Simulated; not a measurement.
The oxygen ion O+, configuration [He] 2s2 2p3. Calculated with a radial shooting solver on a logarithmic mesh with Libxc functionals: non-relativistic Kohn-Sham, PBE, spin-polarised, spherical densities, point nucleus; open shells are filled with parallel spins first.

Normalised radial functions P(r) = r R(r), r in bohr:

r,2s up,2s down
0.013,0.1252,0.1204
0.01775,0.1644,0.1582
0.02426,0.2129,0.2048
0.03314,0.2700,0.2598
0.04527,0.3327,0.3201
0.06185,0.3933,0.3782
0.08449,0.4372,0.4203
0.1154,0.4415,0.4242
0.1577,0.3760,0.3606
0.2172,0.2057,0.1958
0.2967,-0.0722,-0.0726
0.4053,-0.4288,-0.4159
0.5537,-0.7755,-0.7487
0.7564,-0.9817,-0.9545
1.033,-0.9503,-0.9382
1.412,-0.7038,-0.7164
1.929,-0.3844,-0.4149
2.635,-0.1455,-0.1716
3.6,-0.0343,-0.0453

2s up: eigenvalue -41.520 eV, 1 radial node at r = 0.276 bohr, <r> = 1.07 bohr, 90 % of the charge inside 1.70 bohr. 2s down: eigenvalue -35.638 eV, 1 radial node at r = 0.275 bohr, <r> = 1.11 bohr, 90 % of the charge inside 1.78 bohr.

Timing: the calculation behind this took 0.23 s of wall time on one thread (processor not recorded).
